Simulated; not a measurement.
Reactions of C$_{2}$H$_{7}$ClGe, SMILES `[CH3][GeH]([CH3])[Cl]`.

Gas-phase electronic energies from the program, PBE0-D4/def2-TZVP geometries. CBS: MP2 limit from def2 TZ/QZ plus the TZ coupled-cluster correction, frozen cores. Functionals use def2-TZVPP. Elements past krypton have def2 core potentials. For Ge, I outer-core shells are correlated without core-valence functions, which leaves a few kJ/mol of doubt a bond. Scalar relativity is left out up to krypton. Each species was taken in one conformer, which may not be the lowest.

| reaction | PBE0-D4 (kcal/mol) | CCSD/CBS(def2) (kcal/mol) | PBE-D4 (kcal/mol) | HF/CBS(def2) (kcal/mol) |
| --- | --- | --- | --- | --- |
| `[CH3][GeH]([CH3])[Cl]` + `ClCI` → `[CH3][GeH]([Cl])[I]` + `CCCl` | -29.1 | -27.9 | -27.3 | -32.6 |
| `[CH3][GeH]([CH3])[Cl]` + `C[NH][AlH][Cl]` → `[CH3][GeH2][CH3]` + `C[NH][Al]([Cl])[Cl]` | -16.0 | -17.0 | -15.3 | -16.0 |
| `[CH3][GeH]([CH3])[Cl]` + `FCI` → `[CH3][GeH]([Cl])[I]` + `CCF` | -28.2 | -27.9 | -26.2 | -31.9 |
| `[CH3][GeH]([CH3])[Cl]` + `C=NC(=N)O` → `C=N/C(O)=N\C` + `[CH3][GeH2][Cl]` | 15.6 | 17.1 | 14.9 | 15.5 |
| `[CH3][GeH]([CH3])[Cl]` + `OBS` → `[CH3][GeH]([SH])[Cl]` + `CBO` | 1.5 | 1.8 | 1.6 | 0.4 |
| `[CH3][GeH]([CH3])[Cl]` + `N[SiH2][SiH](N)O` → `[CH3][GeH]([NH2])[Cl]` + `C[SiH2][SiH](N)O` | 3.2 | 3.9 | 2.9 | 3.3 |
| `[CH3][GeH]([CH3])[Cl]` + `BC(=C)[SiH2][SiH3]` → `[CH3][GeH]([SiH3])[Cl]` + `BC(=C)[SiH2]C` | -3.9 | -4.3 | -3.8 | -4.8 |
| `[CH3][GeH]([CH3])[Cl]` + `C=C([SiH3])NC` → `[CH3][Ge]([CH3])([CH3])[Cl]` + `C=C(N)[SiH3]` | -16.2 | -17.4 | -15.8 | -15.7 |

(1) Give the CCSD(T)/CBS values in the same order. (An estimate is asked.)

Largest T1 diagnostic: 0.015, for `C=NC(=N)O`.

## Answers

(1) The calculation gave: -27.3, -16.9, -27.2, 17.0, 2.0, 3.8, -4.1, -17.4 kcal/mol.

Wall times of runs on species here (5 to 14 atoms): PBE-D4/def2-TZVPP single point (24 runs), 0.75 to 5.5 s each on 2 to 4 threads, plus one NVIDIA H100 GPU for one of the runs; PBE0-D4/def2-TZVP vibrational analysis (21 runs), 12 s to 5.9 min each on 2 to 4 threads, plus one NVIDIA H100 GPU for 2 of the runs. They ran on various AMD EPYC, Arm Neoverse and Intel Xeon processors (where recorded). Some hosts and some GPUs were shared, and the program was a development build.
